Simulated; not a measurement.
C3H10BN can be A, `BCC(C)N`, or B, `CCCBN`.

Gas-phase electronic energies from the program, PBE0-D4/def2-TZVP geometries. CCSD(T)/CBS adds triple-zeta CCSD(T) − MP2 to the extrapolated MP2 energy (def2 sets, frozen cores). Functionals use def2-TZVPP. B3LYP here is the variant with VWN-RPA as its local correlation; programs differ in this. One conformer a species, not always the lowest.

Which isomer does CCSD(T)/CBS put lower? Give the gap. (An estimate is asked.)

The calculation gave: B, by 47.6 kcal/mol.

Give E(B) − E(A) in kcal/mol with MP2/def2-TZVPP, ωB97M-V, r2SCAN-D4, CCSD/def2-TZVPP, B3LYP-D4, CCSD(T)/def2-TZVPP, B3LYP. (Estimate.)

Computed: MP2/def2-TZVPP -48.3, ωB97M-V -47.9, r2SCAN-D4 -48.5, CCSD/def2-TZVPP -47.6, B3LYP-D4 -48.5, CCSD(T)/def2-TZVPP -47.7, B3LYP -49.2. None reverses the order clearly.

Largest T1 diagnostic: 0.010.

The D4 term adds +0.7 kcal/mol with B3LYP and +0.4 kcal/mol with PBE0; it sums over pairs of atoms, weighted by their polarisabilities, and B3LYP, whose exchange is more repulsive, gets the larger term. In def2-TZVPP, CCSD(T) changes the Hartree–Fock value by −1.0 kcal/mol (the triples alone add −0.1 kcal/mol) and MP2 changes it by −1.7 kcal/mol.

Wall times of runs on species here (15 atoms): PBE0-D4/def2-TZVPP single point (2 runs), 2.5 to 3.8 s each; CCSD(T)/def2-TZVPP single point (2 runs), 10 to 17 min each. They ran on 4 threads of Arm Neoverse V1 or Arm Neoverse V2. The hosts were shared, and the program was a development build.
